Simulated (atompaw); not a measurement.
**Plane-wave convergence, PAW (atompaw) potential for neptunium (Np)**

```
Element                 : neptunium (Np)
Generator               : atompaw 4.2.0.5
Type                    : PAW
Functional              : PBEsol
Relativity              : scalar-relativistic
Frozen core             : [Xe] 4f14 5d10 6s2
Valence charge          : 13
Reference configuration : 5f4 6p6 6d1 7s1.5 7p0.5
Partial waves           : 7s (bound): rc 3.00 bohr; 7s channel at 0.4 Ry: rc 3.00 bohr; 6p (bound): rc 2.50 bohr; 7p (bound): rc 3.00 bohr; 6d (bound): rc 3.00 bohr; 6d channel at 0.25 Ry: rc 3.00 bohr; 5f (bound): rc 1.55 bohr; 5f channel at 0.15 Ry: rc 1.55 bohr
Local potential         : bessel scheme, radius 2.30 bohr
Core correction         : smooth core density matched at 1.95 bohr
Augmentation charge     : gaussian compensation charge, radius 2.85 bohr; PAW radius 3.00 bohr; waves and projectors: custom rrkj vanderbiltortho
```

The pseudo-atom Hamiltonian at the reference potential is diagonalised in spherical Bessel functions j_l(qr) that vanish at 20 bohr, with q² up to the cutoff. All-electron valence levels (Ry): 7s -0.3529, 6p -1.8197, 7p -0.1086, 6d -0.2103, 5f -0.3694.

How do the lowest levels (Ry) of each channel move with the cutoff, and are there ghosts?

```json
{"cutoff (Ry)": "8", "s #1": "-1.6814", "s #2": "-0.3529", "p #1": "-1.8026", "p #2": "-0.0877", "p #3": "0.0401", "d #1": "-0.2059", "d #2": "0.0339", "f #1": "0.0796", "f #2": "0.1866", "Σ f·Δε (mRy)": "1913.9"}
{"cutoff (Ry)": "18", "s #1": "-1.6987", "s #2": "-0.3529", "p #1": "-1.8194", "p #2": "-0.1083", "p #3": "0.0328", "d #1": "-0.2103", "d #2": "0.0336", "f #1": "0.0794", "f #2": "0.1831", "Σ f·Δε (mRy)": "1796.9"}
{"cutoff (Ry)": "30", "s #1": "-1.6987", "s #2": "-0.3529", "p #1": "-1.8197", "p #2": "-0.1086", "p #3": "0.0328", "d #1": "-0.2103", "d #2": "0.0336", "f #1": "-0.0534", "f #2": "0.0811", "Σ f·Δε (mRy)": "1264.2"}
{"cutoff (Ry)": "50", "s #1": "-1.6987", "s #2": "-0.3529", "p #1": "-1.8197", "p #2": "-0.1086", "p #3": "0.0328", "d #1": "-0.2104", "d #2": "0.0336", "f #1": "-0.3624", "f #2": "0.0801", "Σ f·Δε (mRy)": "28.2"}
{"cutoff (Ry)": "70", "s #1": "-1.6987", "s #2": "-0.3529", "p #1": "-1.8197", "p #2": "-0.1086", "p #3": "0.0328", "d #1": "-0.2104", "d #2": "0.0336", "f #1": "-0.3681", "f #2": "0.0801", "Σ f·Δε (mRy)": "5.0"}
{"cutoff (Ry)": "110", "s #1": "-1.6987", "s #2": "-0.3529", "p #1": "-1.8197", "p #2": "-0.1086", "p #3": "0.0328", "d #1": "-0.2104", "d #2": "0.0336", "f #1": "-0.3693", "f #2": "0.0801", "Σ f·Δε (mRy)": "0.6"}
{"cutoff (Ry)": "400", "s #1": "-1.6987", "s #2": "-0.3529", "p #1": "-1.8197", "p #2": "-0.1086", "p #3": "0.0328", "d #1": "-0.2104", "d #2": "0.0336", "f #1": "-0.3694", "f #2": "0.0801", "Σ f·Δε (mRy)": "0.0"}
```

Result: ghost state, extra bound levels that the all-electron valence spectrum of the same l lacks: s at -23.1 eV (a true bound ghost makes a file unfit for plane-wave use); 10 mRy is reached at 55 Ry and 1 mRy at 90 Ry.

The atompaw run behind this took 23 s on one thread (processor not recorded).
